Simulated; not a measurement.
Program: an electronic-structure code. Geometries: PBE0-D4/def2-TZVP. ΔE: electronic, gas phase. CCSD(T)/CBS adds triple-zeta CCSD(T) − MP2 to the extrapolated MP2 energy (def2 sets, frozen cores). Functionals use def2-TZVPP. B3LYP here is the variant with VWN-RPA as its local correlation; programs differ in this. def2 core potentials past Kr. For Br, Ga, In outer-core shells are correlated without core-valence functions, which leaves a few kJ/mol of doubt a bond. Scalar relativity is left out up to krypton. Each species was taken in one conformer, which may not be the lowest.

Reaction (redistribution): `C[O][In]([OH])[O]C(C)C` + `[Cl][GaH][Br]` → `C[O][In]([OH])[Br]` + `CC(C)[O][GaH][Cl]`

`C[O][In]([OH])[O]C(C)C`:

```xyz
19

C     0.086   -0.910   -3.577
O    -1.038   -0.802   -2.738
In   -0.882   -0.305   -0.834
O    -2.551   -0.202    0.221
O     0.901    0.064   -0.070
C     1.024    0.430    1.290
C     0.546   -0.679    2.208
C     0.316    1.741    1.575
H     0.655    0.026   -3.649
H     0.779   -1.698   -3.256
H    -0.264   -1.165   -4.583
H    -3.323   -0.412   -0.311
H     2.102    0.574    1.449
H     1.057   -1.615    1.972
H    -0.536   -0.828    2.096
H     0.736   -0.438    3.257
H     0.497    2.078    2.600
H     0.664    2.518    0.892
H    -0.769    1.624    1.456
```

`[Cl][GaH][Br]`:

```xyz
4

Cl   -1.757   -1.051    0.163
Ga   -0.009    0.164    0.117
Br    1.665   -0.577   -1.230
H     0.101    1.463    0.949
```

`C[O][In]([OH])[Br]`:

Z-matrix (Å, degrees):
```
C
O 1 1.408
H 1 1.097 2 113.8
H 1 1.096 2 109.3 3 -120.4
H 1 1.096 2 110.0 3 121.0
In 2 1.967 1 123.2 3 -7.7
Br 6 2.442 2 119.4 1 2.1
O 6 1.964 2 118.6 1 -178.4
H 8 0.962 6 111.3 2 0.4
```

`CC(C)[O][GaH][Cl]`:

Z-matrix (Å, degrees):
```
C
C 1 1.517
H 1 1.093 2 110.7
H 1 1.092 2 110.4 3 -119.8
H 1 1.094 2 110.8 3 119.7
C 2 1.516 1 112.4 3 -60.9
O 2 1.417 1 111.3 3 173.4
H 2 1.098 1 108.3 3 58.7
H 6 1.094 2 110.8 1 -58.8
H 6 1.093 2 110.7 1 61.0
H 6 1.092 2 110.4 1 -179.3
Ga 7 1.765 2 129.8 1 63.2
Cl 12 2.150 7 120.1 2 0.2
H 12 1.544 7 119.4 2 -179.8
```

**Question.** Is it downhill or uphill in electronic energy at CCSD(T)/CBS, and by how much? (An estimate is asked.)

**Answer.** Computed: Downhill: ΔE = -39.8 kJ/mol.

**Question.** What do these levels give: r2SCAN-D4, B3LYP-D4, ωB97X-V, r2SCAN, B3LYP, HF/def2-TZVPP, CCSD/def2-TZVPP, CCSD(T)/def2-TZVPP, HF/def2-QZVPP, HF/CBS(def2), MP2/CBS(def2), CCSD/CBS(def2)? (Best estimate.)

**Answer.** The program gave: r2SCAN-D4 -41.3, B3LYP-D4 -44.5, ωB97X-V -43.1, r2SCAN -41.1, B3LYP -42.6, HF/def2-TZVPP -51.7, CCSD/def2-TZVPP -43.1, CCSD(T)/def2-TZVPP -41.5, HF/def2-QZVPP -52.2, HF/CBS(def2) -52.3, MP2/CBS(def2) -40.8, CCSD/CBS(def2) -41.5 kJ/mol.

Largest T1 diagnostic among the species: 0.016.

From PBE to PBE0 (25 % exact exchange), in def2-TZVPP and without D4, ΔE moves by −3.9 kJ/mol. In def2-TZVPP, CCSD(T) changes the Hartree–Fock value by +10.3 kJ/mol (the triples alone add +1.7 kJ/mol) and MP2 changes it by +9.3 kJ/mol.

Wall-clock times of runs on species here (4 to 19 atoms): PBE0-D4/def2-TZVPP single point (4 runs), 2 to 23 s each on 2 to 4 threads, plus one NVIDIA H100 GPU for 2 of the runs; r2SCAN-D4/def2-TZVPP single point (4 runs), 2.9 to 20 s each on 2 to 4 threads, plus one NVIDIA H100 GPU for 2 of the runs; wB97X-V/def2-TZVPP single point (4 runs), 4.2 to 16 s each on 2 to 4 threads, plus one NVIDIA H100 GPU for 2 of the runs; MP2/def2-QZVPP single point (4 runs), 4.2 to 24 s each on 2 to 4 threads, plus one NVIDIA H100 GPU for 3 of the runs; PBE0-D4/def2-TZVP relaxation (4 runs), 13 to 43 s each on 2 to 4 threads, plus one NVIDIA H100 GPU for 3 of the runs; PBE0-D4/def2-TZVP vibrational analysis, 33 s on 2 threads. The processor was AMD EPYC 7R13 (where recorded). Some hosts and some GPUs were shared, and the program was a development build.
